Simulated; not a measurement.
Problem. Bk+, 96 electrons, occupied as [Rn] 5f9 7s1 (the NIST ground configuration). Method: Dirac Kohn-Sham, BLYP, spin-unpolarised, spherical densities, point nucleus; open shells are shared between the two j in proportion to 2j + 1; speed of light set to 274.072 atomic units (2 times the physical value, a model run); computed with a radial shooting solver on a logarithmic mesh with Libxc functionals.

Spin-orbit splittings of the eigenvalues, e(l+1/2) - e(l-1/2), with zeta = 2 splitting/(2l+1) and mean radii in bohr:

| shell | occ. | splitting (eV) | zeta (eV) | <r> j=l-1/2 | <r> j=l+1/2 |
|---|---|---|---|---|---|
| 2p | 6 | 928.8 | 619.2 | 0.05187 | 0.05430 |
| 3p | 6 | ? | ? | 0.1470 | 0.1512 |
| 3d | 10 | 55.77 | 22.31 | 0.1306 | 0.1320 |
| 4p | 6 | 56.63 | 37.75 | 0.3287 | 0.3368 |
| 4d | 10 | 13.60 | 5.440 | 0.3311 | 0.3337 |
| 4f | 14 | 4.020 | 1.149 | 0.3170 | 0.3183 |
| 5p | 6 | 14.16 | 9.439 | 0.6979 | 0.7155 |
| 5d | 10 | 2.845 | 1.138 | 0.7866 | 0.7934 |
| 5f | 9 | 0.4248 | 0.1214 | 1.140 | 1.149 |
| 6p | 6 | 2.043 | 1.362 | 1.729 | 1.789 |

Estimate the 3p splitting.

Solution. 213.5 eV (zeta = 142.3 eV).

Time and hardware: the calculation behind this took 0.2 s (wall time) on one thread (processor not recorded).
